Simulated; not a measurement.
`[SiH3][As]1C=C1`. Total charge 0; spin multiplicity 1.

Cartesian coordinates in Å:
```
Si -1.324 0.348 0.820
As -0.528 -0.815 -1.118
C 1.361 -0.935 -0.542
C 1.205 0.131 -1.245
H -2.802 0.219 0.959
H -0.983 1.794 0.727
H -0.684 -0.202 2.047
H 2.063 -1.538 0.013
H 1.692 0.999 -1.660
```

Task: List the harmonic frequencies (cm⁻¹, unscaled) at PBE0-D4/def2-TZVP. (Best estimate.)

Result: The calculation gave: 7, 134, 218, 339, 514, 517, 566, 571, 625, 855, 859, 884, 934, 938, 960, 1691, 2197, 2212, 2212, 3244, 3288.

Wall times of runs on this molecule (9 atoms): PBE0-D4/def2-TZVP relaxation, 19 s; PBE0-D4/def2-TZVP vibrational analysis, 2 min. They ran on 4 threads (processor not recorded). The program was a development build.
